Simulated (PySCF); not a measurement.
## A scan of InAt with bad points

PBE0; basis In cc-pVDZ-PP with ECP28, At cc-pVDZ-PP with ECP60; scalar-relativistic core potentials; PySCF 2.14; triplet, unpaired electrons σ ↑, π ↑ requested.

```
R (Å)  E (eV)  ⟨S²⟩  ⟨Lz²⟩  μ (D)
2.594   0.259  2.00   1.00  -0.38
2.709   0.069  2.01   1.00  -0.66
2.796   0.011  2.01   1.00  -0.83
2.882   0.000  2.01   1.00  -0.97
2.969   0.019  2.01   1.00  -1.05
3.084   0.072  2.01   1.00  -1.11
3.228   0.153  2.01   1.00  -1.08
3.401   5.181  2.44   1.00   1.78
```

The run flagged 3.401 Å: there the SCF either missed its threshold or ended in another occupation than the one requested, so the fit leaves that out.
